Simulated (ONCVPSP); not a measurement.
## Hardness and transferability of assorted potentials

Generated with ld1.x 7.5 (TM, RRKJ, ultrasoft, PAW), atompaw 4.2 or ONCVPSP 4.0.1. The cutoff is in Ry: for ld1.x and atompaw files where the sum of valence levels is converged to 10 mRy in a Bessel basis, for ONCV files where the hardest occupied wave has 1 mHa per electron of residual kinetic energy. The error is the largest all-electron minus pseudo excitation energy over each file’s own test configurations (ionisations up to +4, promotions, holes and added fractions of an electron), all of which were solved. The labels leave out finer settings (local radius, basis sizes, second energies), which also bear on the numbers. Spin-polarised tests are not counted. The rows are a selection from randomly drawn settings: files with unsolved tests, undetermined cutoffs or missed reference levels are left out.

A true bound ghost makes a file unfit for plane-wave use even where its test errors are small: the radial tests pick states by their node count and pass the ghost by.

| element | potential | cutoff (Ry) | largest error (meV) | bound ghosts |
| --- | --- | --- | --- | --- |
| N | ONCV, LDA (Perdew-Wang 92), non-relativistic, rc 0.95/1.95 (sp), local s, core correction no, reference 2s1 2p4, qcut 6.2/6.3, projectors 0/2 | 121 | +4054 | none |
| P | ONCV, PW91, fully relativistic, rc 0.95/0.55 (sp), local smoothed, core correction yes, reference 2s2 2p6 3s2, qcut 16.5/26.5, projectors 2/2 | 491 | -1.7 | none |
| Co | ONCV, PBE, scalar-relativistic, rc 1.35/1.10/0.80 (spd), local smoothed, core correction yes, reference 3s2 3p6 3d7 4s2, qcut 7.9/12/12.8, projectors 3/2/1 | 804 | -6.5 | none |
| Ge | ONCV, PW91, scalar-relativistic, rc 1.50/1.55/0.70 (spd), local smoothed, core correction yes, reference 3d10 4s2 4p2, qcut 4.1/5.8/25.9, projectors 2/2/2 | 449 | -463 | s, p |
| Zr | ONCV, LDA (Perdew-Wang 92), scalar-relativistic, rc 2.40/2.25/3.20 (spd), local smoothed, core correction yes, reference 4s2 4p6 4d3 5s1, qcut 4.9/7.4/4.6, projectors 2/1/1 | 21 | -254 | none |
| Mo | ONCV, LDA (Perdew-Wang 92), scalar-relativistic, rc 1.70/2.00/1.65/1.65 (spdf), local f, core correction yes, reference 4s2 4p6 4d5 5s1, qcut 8.8/5.7/6.2/6.6, projectors 2/2/1/0 | 46 | -2.0 | none |
| Mo | ONCV, PBE, fully relativistic, rc 2.95/3.50/1.90 (spd), local d, core correction yes, reference 4d5 5p1, qcut 2.1/1.9/9.6, projectors 2/2/0 | 41 | +40 | none |
| Sb | ONCV, PBEsol, scalar-relativistic, rc 2.05/2.25 (sp), local smoothed, core correction yes, reference 5s2 5p3, qcut 2.6/4, projectors 2/2 | 38 | -252 | none |
| No | ONCV, PBE, scalar-relativistic, rc 1.80/2.45/1.95/1.15 (spdf), local smoothed, core correction yes, reference 5f14 6s2 6p6, qcut 5.1/6.5/4.6/17.2, projectors 3/2/2/2 | 192 | -111 | none |

**Question.** Fill in the row for Am: ONCV, PBEsol, scalar-relativistic, rc 2.10/2.25/2.75/1.15 (spdf), local smoothed, core correction yes, reference 5f6 6s2 6p6 6d1 7s2, qcut 5/5.3/4/8.7, projectors 2/2/2/1.

**Answer.** cutoff 287 Ry, largest error -80 meV, bound ghosts: s, p, f.

Cost: 10 timed runs behind this needed 1.6 to 8.1 s of wall time each (median 5.4 s), on one thread (processor not recorded).
